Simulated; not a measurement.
Species: Cf4+. Configuration: [Rn] 5f6 7p2 (not the ground configuration). Method: scalar-relativistic Kohn-Sham, HCTH/407, spin-unpolarised, spherical densities, finite nucleus; Fermi nuclear charge, rms radius 5.84 fm (estimated from 0.836 A^(1/3) + 0.57 fm); computed with a radial shooting solver on a logarithmic mesh with Libxc functionals.

X-ray form factor f0, the Fourier transform of the density (f0(0) = 94):

sin(theta)/lambda (1/angstrom)  f0 (electrons)
0.05                                    92.904
0.1                                     90.033
0.15                                    86.230
0.2                                     82.111
0.25                                    77.916
0.3                                     73.736
0.4                                     65.839
0.5                                     59.113
0.6                                     53.596
0.8                                     44.956
1                                       38.339
1.25                                    31.994
1.5                                     26.978
2                                       19.567

Run time: the run behind this took 0.27 s of wall time on one thread (processor not recorded).
